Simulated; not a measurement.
`N[SiH](S)I` + `C[CH](C)[Zn][F]` → `C[SiH](N)I` + `C[CH](S)[Zn][F]`  (redistribution)

Isolated molecules relaxed with PBE0-D4/def2-TZVP; ΔE leaves out vibrations. CBS: MP2 limit from def2 TZ/QZ plus the TZ coupled-cluster correction, frozen cores. Functionals use def2-TZVPP. B3LYP here is the variant with VWN-RPA as its local correlation; programs differ in this. def2 core potentials past Kr. For I outer-core shells are correlated without core-valence functions, which leaves a few kJ/mol of doubt a bond. Scalar relativity is left out up to krypton. Each species was taken in one conformer, which may not be the lowest.

`N[SiH](S)I`:

```xyz
8

N     1.318   -0.294   -0.517
Si   -0.320    0.065   -0.260
S    -0.958   -1.272    1.263
I    -0.838    2.369    0.462
H     1.767   -0.017   -1.376
H     1.965   -0.314    0.256
H    -1.017   -0.084   -1.554
H    -1.916   -0.453    1.727
```

`C[CH](C)[Zn][F]`:

```xyz
12

C    -0.220   -0.239    1.355
C     0.018   -0.401   -0.143
C    -0.859    0.552   -0.948
Zn    1.896   -0.232   -0.605
F     3.597   -0.081   -1.025
H     0.348   -0.958    1.951
H     0.047    0.762    1.705
H    -1.282   -0.386    1.591
H    -0.245   -1.428   -0.423
H    -0.755    0.409   -2.026
H    -0.629    1.600   -0.732
H    -1.917    0.401   -0.699
```

`C[SiH](N)I`:

```xyz
10

C     0.559   -1.263   -0.340
Si    0.164    0.547   -0.238
N    -1.390    0.774    0.433
I     1.988    1.607    1.070
H     0.546   -1.717    0.654
H    -0.178   -1.772   -0.967
H     1.552   -1.415   -0.765
H     0.191    1.242   -1.545
H    -1.804    1.693    0.408
H    -1.629    0.304    1.293
```

`C[CH](S)[Zn][F]`:

Cartesian coordinates in Å:
```
C 0.816 -0.247 -1.046
C 0.226 -0.021 0.340
S -0.527 -1.605 0.867
Zn -1.155 1.331 0.403
F -2.456 2.502 0.490
H 0.051 -0.511 -1.781
H 1.325 0.651 -1.401
H 1.548 -1.063 -1.028
H 1.032 0.214 1.037
H -0.860 -1.252 2.119
```

| level | ΔE (kJ/mol) | difference from CCSD(T)/CBS |
| --- | --- | --- |
| PBE-D4 | 60.4 | 1.5 |
| B3LYP-D4 | 59.7 | 0.8 |
| ωB97M-V | 57.9 | -1.0 |
| B2PLYP | 59.3 | 0.4 |
| r2SCAN | 59.5 | 0.6 |
| B3LYP | 58.7 | -0.2 |
| HF/def2-TZVPP | 57.0 | -1.9 |
| MP2/def2-TZVPP | 61.6 | 2.7 |
| SCS-MP2/def2-TZVPP | 59.8 | 0.9 |
| CCSD/def2-TZVPP | 58.8 | -0.1 |
| CCSD(T)/def2-TZVPP | 58.8 | -0.1 |
| HF/def2-QZVPP | 56.0 | -2.9 |
| MP2/def2-QZVPP | 61.3 | 2.4 |
| SCS-MP2/def2-QZVPP | 59.5 | 0.6 |
| MP2/CBS(def2) | 61.7 | 2.8 |
| CCSD/CBS(def2) | 58.9 | 0.0 |
| CCSD(T)/CBS | 58.9 | 0 |

Largest T1 diagnostic among the species: 0.015.

CCSD(T)/CBS has its own doubt, a few kJ/mol and more with outer-core shells, so smaller differences from it don't rank the levels.

Wall times of runs on species here (8 to 12 atoms): PBE-D4/def2-TZVPP single point (4 runs), 2 to 6.5 s each on 2 to 8 threads; B3LYP-D4/def2-TZVPP single point (4 runs), 3.2 to 13 s each on 2 to 8 threads; B97M-V/def2-TZVPP single point (3 runs), 4.6 to 11 s each on 4 to 8 threads; MP2/def2-QZVPP single point (2 runs), 15 to 16 s each on 4 threads; PBE0-D4/def2-TZVP relaxation (4 runs), 19 to 32 s each on 2 to 8 threads, plus one NVIDIA H100 GPU for one of the runs; PBE0-D4/def2-TZVP vibrational analysis (3 runs), 1.7 to 2.6 min each on 4 to 8 threads. They ran on various AMD EPYC, Arm Neoverse and Intel Xeon processors. The hosts and some GPUs were shared, and the program was a development build.
